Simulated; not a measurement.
Reactions of CH8AlNSi (`[NH2][AlH][CH2][SiH3]`).

Isolated molecules relaxed with PBE0-D4/def2-TZVP; ΔE leaves out vibrations. CBS: MP2 limit from def2 TZ/QZ plus the TZ coupled-cluster correction, frozen cores. This one scheme is used for every species, atoms too. No spin–orbit coupling; open shells (•) take unrestricted orbitals. Spin–orbit coupling would lower the free atoms: a little for Al, C, Si. def2 core potentials past Kr. Bonds to I are less sure, by a few kJ/mol each and by 10 to 20 or more in all where they break to atoms, as the def2 sets lack core-valence functions. One conformer a species, not always the lowest.

```tsv
reaction	HF/CBS(def2) (kcal/mol)
`[NH2][AlH][CH2][SiH3]` + `C=N` → `C=[N][AlH][NH2]` + `C[SiH3]`	-17.1
`[NH2][AlH][CH2][SiH3]` + HI → `[SiH3]CI` + `[NH2][AlH2]`	13.4
`[NH2][AlH][CH2][SiH3]` + H₂ → `[AlH2][CH2][SiH3]` + NH₃	15.1
`[NH2][AlH][CH2][SiH3]` + NH₃ → `[NH2][AlH][NH2]` + `C[SiH3]`	-21.7
`[NH2][AlH][CH2][SiH3]` → `NC[SiH2][AlH2]`	50.3
`[NH2][AlH][CH2][SiH3]` + `BS` → `B[S][AlH][NH2]` + `C[SiH3]`	-23.2
`[NH2][AlH][CH2][SiH3]` + `O=C(O[SiH3])[SiH2]F` → `[NH2][AlH][C](=O)O[SiH3]` + `F[SiH2]C[SiH3]`	-3.4
`[NH2][AlH][CH2][SiH3]` + `[SiH3]S` → `[SiH3][CH2][AlH][S][SiH3]` + NH₃	-4.4
`[NH2][AlH][CH2][SiH3]` → Al• + C• + 8 H• + N• + Si•	698.9
`[NH2][AlH][CH2][SiH3]` + CH₃NH₂ → `CN[CH2][AlH][NH2]` + SiH₄	22.5
```

**Question.** Give the CCSD(T)/CBS values in the same order. (Best estimate.)

**Answer.** The program gave: -12.7, 13.5, 19.8, -17.8, 51.1, -21.4, -3.4, -7.9, 941.6, 23.0 kcal/mol.

Largest T1 diagnostic: 0.018, for Al•.

Wall-clock times of runs on species here (2 to 14 atoms): PBE0-D4/def2-TZVP relaxation (22 runs), 0.15 s to 1.9 min each; PBE0-D4/def2-TZVP vibrational analysis (17 runs), 0.15 s to 5.4 min each. They ran on 2 to 4 threads of various AMD EPYC, Arm Neoverse and Intel Xeon processors (where recorded). Some hosts were shared, and the program was a development build.
